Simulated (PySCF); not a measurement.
Species: Cu(acnac)(CO), C6H8CuNO2 (singlet state).
SMILES: `CC1=CC(C)=[NH]->[Cu](<-[C-]#[O+])[O]1`

The closed-shell ground state was solved at several levels (PySCF, density fitting, gas phase, non-relativistic). Isolated species at its PBE0-D3(BJ)/def2-SVP geometry, gas phase.

| level | basis functions | HOMO (eV) | LUMO (eV) | gap (eV) | dipole (D) |
| --- | --- | --- | --- | --- | --- |
| PBE/pcJ-1 (pcSseg-1 on Cu) | 368 | -5.06 | -2.21 | 2.85 | 2.40 |
| CAM-B3LYP/def2-SVPD | 284 | -7.24 | -0.50 | 6.74 | 2.10 |
| B3LYP/pcSseg-1 (pcSseg-2 on Cu) | 266 | -5.80 | -1.58 | 4.22 | 2.23 |
| PBE/pcSseg-1 (pcSseg-2 on Cu) | 266 | -5.09 | -2.25 | 2.84 | 2.38 |

Q: What might PBE0/pcSseg-1 (pcSseg-2 on Cu) (266 basis functions) give for the same quantities?

A: HOMO -5.98 eV, LUMO -1.35 eV, gap 4.63 eV, dipole 2.18 D.

Q: In the pcSseg-1 (pcSseg-2 on Cu) basis, how does the gap go with the fixed share of exact exchange?

A: PBE (0 %) 2.84 eV; B3LYP (20 %) 4.22 eV; PBE0 (25 %) 4.63 eV. Each rise in the share widens the gap here.

Q: How far do the dipole and the HOMO energy spread over the levels?

A: The dipole runs from 2.10 to 2.40 D (mean 2.26 D) and the HOMO from -7.24 to -5.06 eV.

Cost: 5 timed runs behind this (inputs of 18 atoms) needed 93 s to 2.8 min of wall time each (median 2.5 min), on 2 threads of Intel Xeon Platinum 8175M. Of these: B3LYP/pcSseg-1 Cu:pcSseg-2 NMR shielding, 93 s; TDDFT CAM-B3LYP/def2-SVPD, 2.8 min. The times give a sense of scale, and aren't a controlled comparison. The hosts were shared with other jobs.
